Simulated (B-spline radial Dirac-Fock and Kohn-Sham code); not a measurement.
**Compton profile of Th²⁺**

System: thorium as Th²⁺ in the configuration 1s2 2s2 2p6 3s2 3p6 3d10 4s2 4p6 4d10 4f14 5s2 5p6 5d10 5f1 6s2 6p6 6d1, inside a Watson sphere of charge -2 and radius 2.2 Å (a model of the Madelung potential; inside it an electron's potential energy is raised by 13.1 eV).

The computed values come from an atomic code on a B-spline grid: the impulse approximation on Dirac-Fock densities. pz is in atomic units of momentum; subshell profiles are per electron, for a selection of subshells; open shells are spread over both j values by their weights.

```tsv
pz	J total	J 1s1/2	J 2p3/2	J 6d3/2	J 6d5/2
0	10.57	0.00769	0.0156	0.570	0.600
0.1	10.55	0.00769	0.0156	0.570	0.600
0.14	10.52	0.00769	0.0156	0.569	0.599
0.18	10.49	0.00769	0.0156	0.569	0.598
0.25	10.41	0.00769	0.0156	0.564	0.591
0.33	10.26	0.00769	0.0156	0.548	0.571
0.45	9.931	0.00769	0.0156	0.499	0.510
0.61	9.317	0.00769	0.0156	0.400	0.396
0.83	8.312	0.00769	0.0156	0.257	0.244
1.1	7.159	0.00769	0.0156	0.129	0.116
1.5	6.007	0.00768	0.0156	0.0371	0.0312
2.1	5.044	0.00768	0.0156	0.00744	0.00688
2.8	4.086	0.00767	0.0156	0.00630	0.00613
3.8	3.034	0.00766	0.0156	0.00368	0.00324
5.1	2.369	0.00763	0.0156	0.000911	0.000751
6.9	1.801	0.00758	0.0155	0.000382	0.000370
9.3	1.186	0.00750	0.0153	0.000291	0.000261
13	0.6703	0.00733	0.0146	6.69e-05	5.51e-05
17	0.4104	0.00708	0.0134	2.64e-05	2.55e-05
23	0.2199	0.00663	0.0107	2.30e-05	2.14e-05
31	0.1096	0.00592	0.00693	1.04e-05	8.82e-06
```

J(0) = 10.57. The 6p3/2 subshell gives the largest part, 17 %.

Mean momentum ⟨p⟩ by subshell (a.u.): 1s1/2 107, 2s1/2 38.0, 2p1/2 49.4, 2p3/2 40.3, 3s1/2 18.9, 3p1/2 22.5, 3p3/2 19.8, 3d3/2 23.8, 3d5/2 22.9, 4s1/2 10.1, 4p1/2 11.3, 4p3/2 10.2, 4d3/2 11.4, 4d5/2 11.1, 4f5/2 12.0, 4f7/2 11.9, 5s1/2 4.90, 5p1/2 5.27, 5p3/2 4.75, 5d3/2 4.76, 5d5/2 4.60, 5f5/2 3.16, 5f7/2 3.08, 6s1/2 2.05, 6p1/2 2.09, 6p3/2 1.83, 6d3/2 1.27, 6d5/2 1.20.
